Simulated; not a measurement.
**One molecule, several partners**

CH₃I (SMILES CI) beside different partners, each pair relaxed from a docking trial to one local arrangement, named by its closest contact against the van der Waals radii; a more strongly bound one may exist. Pairs that react, share a proton or have a doubtful reference are left out. Counterpoise interaction energies from the frozen fragments; negative means bound. Gas-phase electronic energies, without zero-point energy, by CCSD(T) at an estimated basis limit (MP2 extrapolated from triple and quadruple zeta, plus CCSD(T) − MP2 in triple zeta); the program, def2-TZVPPD and QZVPPD, frozen cores, core potentials past krypton, on PBE0-D4/def2-TZVP structures. Extrapolation: Hartree–Fock as exp(−7.88 √X), correlation as X^−2.97.

```json
{"partner": "HF", "closest contact, atom of CH₃I first (Å)": "I···H 2.55", "Hartree–Fock limit (kJ/mol)": "-6.6", "interaction energy (kJ/mol)": "?"}
{"partner": "CO", "closest contact, atom of CH₃I first (Å)": "I···C 3.71", "Hartree–Fock limit (kJ/mol)": "2.6", "interaction energy (kJ/mol)": "-5.6"}
{"partner": "C₃H₆ (SMILES C1CC1)", "closest contact, atom of CH₃I first (Å)": "H···C 2.80", "Hartree–Fock limit (kJ/mol)": "3.8", "interaction energy (kJ/mol)": "-11.0"}
{"partner": "N₂", "closest contact, atom of CH₃I first (Å)": "H···N 2.78", "Hartree–Fock limit (kJ/mol)": "1.6", "interaction energy (kJ/mol)": "-4.1"}
{"partner": "H₂", "closest contact, atom of CH₃I first (Å)": "I···H 3.36", "Hartree–Fock limit (kJ/mol)": "1.4", "interaction energy (kJ/mol)": "-2.7"}
{"partner": "H₂O", "closest contact, atom of CH₃I first (Å)": "I···H 2.88", "Hartree–Fock limit (kJ/mol)": "-4.1", "interaction energy (kJ/mol)": "-14.0"}
```

Q: What is the interaction energy with HF? (An estimate is asked for; the value comes from the calculation.)

A: The calculation gives: -17.0 kJ/mol. It counts from the two fragments frozen as in the pair.

No T1 diagnostic of these runs exceeds 0.019. The filled d shells of I are correlated in sets not built for that, so values that involve them are less sure.

For scale, one of the runs: CCSD(T)/def2-TZVPPD, 360 basis functions (an equivalent command: `dft run in.yaml --threads 3 --backend cuda`). Time: 10 s of wall clock on 3 CPU threads and a share of one NVIDIA H100; the host was shared. Peak host memory: 0.87 GiB.
